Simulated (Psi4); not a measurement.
Ca (SMILES [Ca]), singlet.

Psi4 was given this input:
```
memory 2 GB

molecule {
0 1
Ca    0.00000000    0.00000000    0.00000000
}

set {
  basis 6-311+g(2d,p)
}

energy('pbe0')
print_variables()
```

### Question
Estimate the number of basis functions that PBE0/6-311+G(2d,p) returns for this input.

### Answer
48
